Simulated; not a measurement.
No IV, configuration [Rn] 5f12 7s1 (not the ground configuration).

All-electron calculation, Dirac Kohn-Sham, BLYP, spin-unpolarised, spherical densities, finite nucleus; open shells are shared between the two j in proportion to 2j + 1; Fermi nuclear charge, rms radius 5.9 fm (estimated from 0.836 A^(1/3) + 0.57 fm). Program: a radial shooting solver on a logarithmic mesh with Libxc functionals.

Energy parts (eV):
| part | energy |
|---|---|
| total | -1000261.99 |
| kinetic | 1306512.26 |
| electron-nucleus | -2654716.58 |
| Hartree | 363813.63 |
| exchange-correlation | -15871.30 |

Orbitals (lengths in bohr, moments of r in powers of bohr):
orbital	occ.	eigenvalue (eV)	<r>	small-component weight
1s1/2	2	-149518.2	0.01162	1.63e-01
2s1/2	2	-29117.94	0.04784	3.92e-02
2p1/2	2	-28233.04	0.03804	3.96e-02
2p3/2	4	-21745.72	0.04974	3.18e-02
3s1/2	2	-7609.299	0.1253	1.37e-02
3p1/2	2	-7192.134	0.1168	1.37e-02
3p3/2	4	-5657.639	0.1377	1.14e-02
3d3/2	4	-5001.562	0.1180	1.13e-02
3d5/2	6	-4711.474	0.1240	1.07e-02
4s1/2	2	-2075.457	0.2700	5.16e-03
4p1/2	2	-1879.028	0.2665	5.07e-03
4p3/2	4	-1458.740	0.3060	4.18e-03
4d3/2	4	-1149.255	0.2991	3.96e-03
4d5/2	6	-1075.545	0.3103	3.76e-03
4f5/2	6	-667.7021	0.2921	3.42e-03
4f7/2	8	-646.9804	0.2974	3.34e-03
5s1/2	2	-509.5904	0.5459	1.82e-03
5p1/2	2	-427.0885	0.5606	1.72e-03
5p3/2	4	-316.0210	0.6426	1.38e-03
5d3/2	4	-195.2275	0.6980	1.15e-03
5d5/2	6	-178.8399	0.7254	1.08e-03
5f5/2	5.14286	-44.6726	0.9674	6.33e-04
5f7/2	6.85714	-42.0918	0.9950	6.03e-04
6s1/2	2	-99.5649	1.183	4.60e-04
6p1/2	2	-73.9096	1.299	3.78e-04
6p3/2	4	-55.2715	1.544	2.66e-04
7s1/2	1	-27.3789	2.781	8.71e-05

The highest occupied level is 7s1/2 at -27.379 eV. The electron density at the nucleus is 1.45e+07 e/bohr^3.

Time and hardware: the calculation behind this took 0.22 s of wall time on one thread (processor not recorded).
